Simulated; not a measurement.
C$_{4}$H$_{13}$FHfN$_{2}$Se, SMILES `C[N](C)[Hf]([F])([SeH])[N](C)C`, relaxed with RKS PBE0-D4/def2-TZVP from a GFN2-xTB geometry. The force threshold is 0.005 eV/Å; the program also tests the step.

Total charge 0; spin multiplicity 1. Hf: def2 effective core potential.

Start:

```xyz
22

C     1.222    1.633    1.356
N    -0.116    1.057    1.347
C    -1.003    1.847    0.512
Hf   -0.006   -0.889    1.019
F     1.652   -1.545    1.671
Se   -1.795   -2.324    2.068
N     0.042   -1.325   -0.910
C    -1.168   -1.092   -1.681
C     1.191   -0.693   -1.538
H     1.634    1.731    0.333
H     1.889    1.002    1.954
H     1.209    2.638    1.802
H    -0.617    1.963   -0.520
H    -1.994    1.382    0.479
H    -1.121    2.859    0.925
H    -1.038   -3.531    1.995
H    -1.357   -0.017   -1.857
H    -2.028   -1.530   -1.160
H    -1.094   -1.574   -2.666
H     1.024    0.387   -1.721
H     1.406   -1.155   -2.512
H     2.070   -0.825   -0.895
```

Question: How much energy does the relaxation release, and in how many steps? (Estimate.)

Answer: Computed: 95.34 kJ/mol, in 23 steps, 1 of them rejected.

Question: Which bonds change most? (Best estimate.)

Answer: The calculation gave: Hf4–Se6 from 2.521 to 2.615 Å; Se6–H16 from 1.427 to 1.473 Å.

Question: Give the relaxed structure. (Best estimate.)

Answer: Computed: 
```xyz
22

C     0.700    1.818    2.284
N     0.106    1.246    1.094
C    -0.705    2.190    0.368
Hf    0.576   -0.673    0.708
F     2.435   -1.026    1.046
Se   -1.051   -1.952    2.307
N     0.105   -1.104   -1.205
C    -1.268   -1.027   -1.648
C     1.010   -1.526   -2.246
H     1.348    2.672    2.044
H     1.317    1.081    2.812
H    -0.066    2.162    2.991
H    -0.118    3.062    0.049
H    -1.130    1.729   -0.526
H    -1.535    2.561    0.985
H    -0.556   -3.256    1.836
H    -1.395   -0.284   -2.448
H    -1.932   -0.751   -0.822
H    -1.621   -1.995   -2.029
H     1.001   -0.827   -3.094
H     0.741   -2.518   -2.635
H     2.036   -1.582   -1.873
```

Wall-clock time of a run on this molecule (22 atoms): PBE0-D4/def2-TZVP relaxation, 2.2 min. It ran on one NVIDIA H100 GPU, with 4 threads (processor not recorded). The GPU was shared with other jobs. The program was a development build.
